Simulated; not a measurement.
`C[BH][GeH3]` + `CC` → `CC[BH][GeH3]` + CH₄  (formal exchange of groups at a B–C bond)

Computed with an electronic-structure code on PBE0-D4/def2-TZVP structures; ΔE is electronic, products minus reactants. CBS: MP2 limit from def2 TZ/QZ plus the TZ coupled-cluster correction, frozen cores. This one scheme is used for every species. DFT in def2-TZVPP. For Ge outer-core shells are correlated without core-valence functions, which leaves a few kJ/mol of doubt a bond. Scalar relativity is left out up to krypton. One conformer a species, not always the lowest.

`C[BH][GeH3]`:

```xyz
10

C     0.281   -1.492   -0.495
B     0.377   -0.335    0.528
Ge   -0.486    1.519    0.236
H     0.344   -2.492   -0.060
H     1.207   -1.373   -1.089
H    -0.543   -1.438   -1.208
H     1.024   -0.486    1.527
H    -1.595    1.739    1.288
H    -1.135    1.692   -1.152
H     0.527    2.666    0.426
```

`CC`:

Cartesian coordinates in Å:
```
C -0.241 -0.710 0.122
C 0.241 0.710 -0.122
H -0.576 -1.182 -0.804
H 0.552 -1.334 0.541
H -1.079 -0.731 0.823
H 0.576 1.182 0.804
H -0.552 1.334 -0.541
H 1.079 0.731 -0.823
```

`CC[BH][GeH3]`:

Cartesian coordinates in Å:
```
C -0.500 -1.278 -0.918
C -0.926 -0.762 0.449
B -0.320 0.557 0.996
Ge 1.260 1.539 0.089
H 0.585 -1.394 -0.978
H -0.948 -2.247 -1.148
H -0.794 -0.583 -1.709
H -0.657 -1.491 1.237
H -2.021 -0.716 0.537
H -0.772 1.001 2.014
H 0.870 1.993 -1.334
H 2.472 0.597 -0.082
H 1.751 2.783 0.850
```

CH₄:

Z-matrix (Å, degrees):
```
C
H 1 1.090
H 1 1.090 2 109.5
H 1 1.090 2 109.5 3 -120.0
H 1 1.090 2 109.5 3 120.0
```

```
             level  ΔE (eV)
           PBE0-D4    -0.01
              PBE0     0.03
SCS-MP2/def2-TZVPP     0.00
   CCSD/def2-TZVPP     0.00
CCSD(T)/def2-TZVPP    -0.01
     HF/def2-QZVPP     0.07
      HF/CBS(def2)     0.07
     MP2/CBS(def2)    -0.03
```

Task: What does CCSD(T)/CBS give? (An estimate is asked.)

Result: the program gave: -0.02 eV. The listed levels differ from it by 0.01, 0.05, 0.02, 0.02, 0.01, 0.09, 0.09, -0.01 eV.

Largest T1 diagnostic among the species: 0.012.

The D4 term adds −0.06 eV with B3LYP and −0.03 eV with PBE0; it sums over pairs of atoms, weighted by their polarisabilities, and B3LYP, whose exchange is more repulsive, gets the larger term. In def2-TZVPP, CCSD(T) changes the Hartree–Fock value by −0.09 eV (the triples alone add −0.01 eV) and MP2 changes it by −0.09 eV.

B3LYP here is the variant with VWN-RPA as its local correlation; programs differ in this.

CCSD(T)/CBS has its own doubt, a few kJ/mol and more with outer-core shells, so smaller differences from it don't rank the levels.

Wall-clock times of runs on species here (5 to 13 atoms): PBE0-D4/def2-TZVPP single point (4 runs), 0.25 to 3.7 s each on 2 to 4 threads; PBE0-D4/def2-TZVP relaxation (4 runs), 0.85 to 51 s each on 2 to 4 threads; PBE0-D4/def2-TZVP vibrational analysis (3 runs), 1.7 s to 2.3 min each on 2 threads; MP2/def2-QZVPP single point (2 runs), 28 to 33 s each on 2 to 4 threads; CCSD(T)/def2-TZVPP single point (4 runs), 0.55 s to 4.3 min each on 2 to 4 threads; CCSD(T)/def2-QZVPP single point (2 runs), 4.8 s to 4.8 min each on 2 threads. The processor was Arm Neoverse V1 (where recorded). Some hosts were shared with other jobs. The program was a development build.
